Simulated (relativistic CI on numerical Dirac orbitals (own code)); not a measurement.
# Energy levels of Bk50+

Calculated at this level of theory: Dirac-Coulomb-Breit CI, KLI orbitals optimised for each configuration, a model potential for QED, unscaled Slater integrals (own radial code, finite nucleus).

CI space (outside the closed core [Ar] 3d10): 4s2 4p6 4d10 4f, 4s2 4p6 4d9 4f2, 4s2 4p5 4d10 4f2, 4s2 4p6 4d10 5s, 4s2 4p6 4d10 5p, 4s 4p6 4d10 4f2, 4s2 4p6 4d9 4f 5s, 4s2 4p6 4d10 5d, 4s2 4p6 4d10 5f, 4s2 4p6 4d9 4f 5p, 4s2 4p6 4d10 5g, 4s2 4p6 4d10 6s, 4s2 4p5 4d10 4f 5s, 4s2 4p6 4d10 6p, 4s2 4p6 4d9 4f 5f, 4s2 4p6 4d10 6d, 4s2 4p6 4d10 6f, 4s 4p6 4d10 5s2, 4s2 4p6 4d10 7s, 4s2 4p6 4d10 7p, 4s 4p6 4d10 4f 5p, 4s 4p6 4d10 5p2, 4s2 4p6 4d10 8s, 4p6 4d10 4f3, 4p6 4d9 4f4, 4p5 4d10 4f4, 4p6 4d9 4f3 5s. Double excitations out of closed p, d and f shells are left out; levels of such configurations are missing from the list, as are those of other unlisted configurations, and high levels can miss mixing partners. These lack a partner that the ground configuration has and come out too high: 4s2 4p6 4d9 4f 5p, 4s2 4p5 4d10 4f 5s, 4s2 4p6 4d9 4f 5f.

The lowest level is 4s2 4p6 4d10 4f 2F°_5/2, with 100 % of that term; Hund's rules for 4s2 4p6 4d10 4f give 2F° with J = 5/2, in agreement.

```
No.    Configuration  Term     J  E (cm⁻¹)    %  Next component (%)       jj configuration (%)
  1  4s2 4p6 4d10 4f   2F°   5/2         0  100                                    4f5/2 (100)
  2  4s2 4p6 4d10 4f   2F°   7/2    168345  100                                    4f7/2 (100)
  3  4s2 4p6 4d9 4f2    4F   3/2   2487189   86               10 2D       4d5/2^5 4f5/2^2 (92)
  4  4s2 4p6 4d9 4f2    4F   5/2   2487739   39               30 4G       4d5/2^5 4f5/2^2 (97)
  5  4s2 4p6 4d9 4f2    4G   7/2   2517498   36               23 2F       4d5/2^5 4f5/2^2 (95)
  6  4s2 4p6 4d9 4f2    2K  13/2   2536139   45               32 4K       4d5/2^5 4f5/2^2 (99)
  7  4s2 4p6 4d9 4f2    4H   9/2   2552430   32               24 2G       4d5/2^5 4f5/2^2 (98)
  8  4s2 4p6 4d9 4f2    4F   5/2   2561707   24               23 2D       4d5/2^5 4f5/2^2 (94)
  9  4s2 4p6 4d9 4f2    4I  11/2   2568667   31               27 2I       4d5/2^5 4f5/2^2 (99)
 10  4s2 4p6 4d9 4f2    4D   3/2   2592334   37               19 4F       4d5/2^5 4f5/2^2 (92)
 11  4s2 4p6 4d9 4f2    4G   7/2   2597141   34               22 2F       4d5/2^5 4f5/2^2 (95)
 12  4s2 4p6 4d9 4f2    4P   1/2   2614314   56               23 4D       4d5/2^5 4f5/2^2 (90)
 13  4s2 4p6 4d9 4f2    2H   9/2   2625719   29               26 4H       4d5/2^5 4f5/2^2 (96)
 14  4s2 4p6 4d9 4f2    4F   7/2   2645510   41               25 4D   4d5/2^5 4f5/2 4f7/2 (98)
 15  4s2 4p6 4d9 4f2    4F   9/2   2672564   45               36 4G   4d5/2^5 4f5/2 4f7/2 (92)
 16  4s2 4p6 4d9 4f2    4K  15/2   2676340   71               24 2K  4d5/2^5 4f5/2 4f7/2 (100)
 17  4s2 4p6 4d9 4f2    4F   5/2   2678729   45               36 2F   4d5/2^5 4f5/2 4f7/2 (93)
 18  4s2 4p6 4d9 4f2    4H  11/2   2695190   50               33 4G   4d5/2^5 4f5/2 4f7/2 (98)
 19  4s2 4p6 4d9 4f2    2G   7/2   2697848   37               34 4D   4d5/2^5 4f5/2 4f7/2 (96)
 20  4s2 4p6 4d9 4f2    4H  13/2   2707038   40               32 2I   4d5/2^5 4f5/2 4f7/2 (98)
 21  4s2 4p6 4d9 4f2    4D   5/2   2709949   27               22 2D       4d5/2^5 4f5/2^2 (64)
 22  4s2 4p6 4d9 4f2    2H   9/2   2722209   45               30 2G   4d5/2^5 4f5/2 4f7/2 (98)
 23  4s2 4p6 4d9 4f2    2L  17/2   2724295   63               37 4K   4d5/2^5 4f5/2 4f7/2 (93)
 24  4s2 4p6 4d9 4f2    4D   5/2   2727855   35               24 2F   4d5/2^5 4f5/2 4f7/2 (76)
 25  4s2 4p6 4d9 4f2    4I  13/2   2731952   41               26 2K  4d5/2^5 4f5/2 4f7/2 (100)
 26  4s2 4p6 4d9 4f2    4G   9/2   2736042   51               21 2H   4d5/2^5 4f5/2 4f7/2 (96)
 27  4s2 4p6 4d9 4f2    2H  11/2   2736126   34               26 2I   4d5/2^5 4f5/2 4f7/2 (99)
 28  4s2 4p6 4d9 4f2    2D   3/2   2736474   60               15 2P   4d5/2^5 4f5/2 4f7/2 (95)
 29  4s2 4p6 4d9 4f2    2G   7/2   2739761   30               27 2F   4d5/2^5 4f5/2 4f7/2 (93)
 30  4s2 4p6 4d9 4f2    4D   1/2   2746881   44               40 2P   4d5/2^5 4f5/2 4f7/2 (97)
 31  4s2 4p6 4d9 4f2    4P   3/2   2772608   41               33 2D   4d5/2^5 4f5/2 4f7/2 (95)
 32  4s2 4p6 4d9 4f2    4H  11/2   2776424   56               18 2H   4d5/2^5 4f5/2 4f7/2 (98)
 33  4s2 4p6 4d9 4f2    2H   9/2   2792406   40               38 2G   4d5/2^5 4f5/2 4f7/2 (96)
 34  4s2 4p6 4d9 4f2    4D   7/2   2792502   33               28 2G   4d5/2^5 4f5/2 4f7/2 (99)
 35  4s2 4p6 4d9 4f2    2K  15/2   2814488   47               43 4I   4d5/2^5 4f5/2 4f7/2 (81)
 36  4s2 4p6 4d9 4f2    2D   5/2   2818384   35               20 2F   4d5/2^5 4f5/2 4f7/2 (82)
 37  4s2 4p6 4d9 4f2    2I  13/2   2828109   54               30 4H   4d5/2^5 4f5/2 4f7/2 (79)
 38  4s2 4p6 4d9 4f2    4F   9/2   2830225   40               31 2G   4d5/2^5 4f5/2 4f7/2 (97)
 39  4s2 4p6 4d9 4f2    2H  11/2   2836716   50               26 2I   4d5/2^5 4f5/2 4f7/2 (84)
 40  4s2 4p6 4d9 4f2    4F   7/2   2844803   44               34 2F   4d5/2^5 4f5/2 4f7/2 (86)
 41  4s2 4p6 4d9 4f2    4K  17/2   2847405   63               37 2L       4d5/2^5 4f7/2^2 (93)
 42  4s2 4p6 4d9 4f2    2P   1/2   2856020   43               26 4P   4d5/2^5 4f5/2 4f7/2 (86)
 43  4s2 4p6 4d9 4f2    2P   3/2   2856316   31               24 4D   4d5/2^5 4f5/2 4f7/2 (96)
 44  4s2 4p6 4d9 4f2    4G   5/2   2857179   39               26 2D   4d5/2^5 4f5/2 4f7/2 (71)
 45  4s2 4p6 4d9 4f2    2F   7/2   2866630   50               19 4F       4d5/2^5 4f7/2^2 (87)
```

Energies count from the lowest computed level; ° marks odd parity. Filled j subshells are mostly left out of the jj labels.

The mean weight of the leading LS term, summed over parents, in these 45 levels is 46 %, and that of the leading jj configuration (from the same eigenvectors) 92 %, so jj coupling describes them better and the LS labels are nominal.

At this charge energies of transitions that change n are usually good to better than 1 %, and those within a shell (Δn = 0) to a few per cent.

LS names give the leading component of a level, which can be under half, so a name can repeat, a term be missing and a line seem to break the LS rules.

Cost: the run behind this took 2.4 s (wall time) on one thread of Intel Xeon 6975P-C (Granite Rapids). The host was shared, so the time is rough.
